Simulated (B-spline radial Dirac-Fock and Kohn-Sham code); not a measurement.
# Form factor and incoherent scattering function of Md³⁺

System: the Md³⁺ ion, [Rn] 5f12.

Level of theory: Dirac-Fock densities; a radial atomic solver. f₀ is the Fourier transform of the spherical electron density, S the Waller-Hartree incoherent function, and s = sin θ/λ. The electron scattering factor follows from the Mott-Bethe formula f_e = 0.023934 Å⁻¹·(Z − f₀)/s².

```
s (Å⁻¹)      f₀       S  f_e (Å)
      0  98.000   0.000        –
   0.05  97.141   0.931   36.946
    0.1  94.696   3.359   15.089
   0.15  91.016   6.488   10.620
    0.2  86.561   9.652    8.640
   0.25  81.775  12.592    7.362
    0.3  77.006  15.325    6.381
   0.35  72.480  17.928    5.572
    0.4  68.307  20.425    4.890
   0.45  64.521  22.807    4.312
    0.5  61.106  25.068    3.819
    0.6  55.234  29.269    3.043
    0.7  50.374  33.136    2.473
    0.8  46.273  36.713    2.047
    0.9  42.757  40.018    1.721
      1  39.702  43.091    1.467
    1.1  37.006  45.961    1.266
    1.2  34.587  48.624    1.104
    1.4  30.340  53.261    0.863
    1.6  26.659  57.001    0.695
    1.8  23.461  60.082    0.573
      2  20.757  62.766    0.480
    2.5  16.107  68.578    0.325
      3  13.593  73.496    0.232
    3.5  11.913  77.468    0.174
      4  10.404  80.525    0.136
      5   7.730  84.772    0.089
      6   5.992  87.670    0.063
```

f₀ starts at the number of electrons, 98, and has fallen to half at s ≈ 0.73 Å⁻¹. The sum of ⟨r²⟩ over the electrons is 47.26 bohr². For an ion f_e diverges as s goes to zero, because of the net charge.

Values without a named source are computed, but for edge energies of neutral atoms, which are taken from tables.
